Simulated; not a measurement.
CH5NO2Si, SMILES `N[Si]1(O)CO1`, relaxed with RKS PBE0-D4/def2-TZVP from a PBE-D4/def2-SVP geometry. The force threshold is 0.005 eV/Å; the program also tests the step.

The species carries charge 0 and has multiplicity 1.

Start:

```xyz
10

N    -1.270    0.895   -0.841
Si    0.061    0.274    0.028
O     1.182    1.506    0.007
C     0.444   -1.486    0.299
O    -0.164   -0.645    1.420
H    -1.301    1.877   -1.116
H    -2.188    0.454   -0.808
H     2.009    1.305    0.477
H     1.453   -1.869    0.555
H    -0.226   -2.311   -0.020
```

Question: How much energy does the relaxation release, and in how many steps? (Estimate.)

Answer: Computed: 2.41 kcal/mol, in 20 steps, 4 of them rejected.

Question: Which bonds change most? (Best estimate.)

Answer: Computed: Si2–O5 from 1.684 to 1.635 Å; Si2–O3 from 1.666 to 1.630 Å; N1–Si2 from 1.706 to 1.679 Å; Si2–C4 from 1.822 to 1.797 Å.

Question: Give the relaxed structure. (An estimate is asked.)

Answer: Computed: 
```xyz
10

N    -1.286    0.923   -0.731
Si    0.040    0.278    0.071
O     1.146    1.474    0.079
C     0.461   -1.457    0.276
O    -0.227   -0.669    1.377
H    -1.236    1.778   -1.256
H    -2.195    0.497   -0.725
H     2.020    1.256    0.403
H     1.443   -1.809    0.589
H    -0.166   -2.272   -0.082
```

Wall-clock times of runs on this molecule (10 atoms): PBE0-D4/def2-SVP single point, 1.1 s; PBE0-D4/def2-TZVP relaxation, 56 s; PBE0-D4/def2-TZVP vibrational analysis, 1.9 min. They ran on 4 threads of Intel Xeon Platinum 8375C. The hosts were shared, and the program was a development build.
